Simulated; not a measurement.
The numbers below are computed, except where a source is named.
V3.75+, configuration [Ar] 3d(up 1, down 0.25) (fractional occupations, a model configuration). Level of theory: non-relativistic Kohn-Sham, LDA (Slater exchange, Perdew-Wang correlation), spin-polarised, spherical densities, point nucleus (a radial shooting solver on a logarithmic mesh with Libxc functionals).

X-ray form factor f0, the Fourier transform of the density (f0(0) = 19.25):

sin(theta)/lambda (1/angstrom),f0 (electrons)
0.05,19.043
0.1,18.448
0.15,17.533
0.2,16.394
0.25,15.136
0.3,13.856
0.4,11.509
0.5,9.677
0.6,8.384
0.8,6.872
1,5.940
1.25,4.903
1.5,3.929
2,2.487

Run time: the run behind this took 0.15 s (wall time) on one thread (processor not recorded).
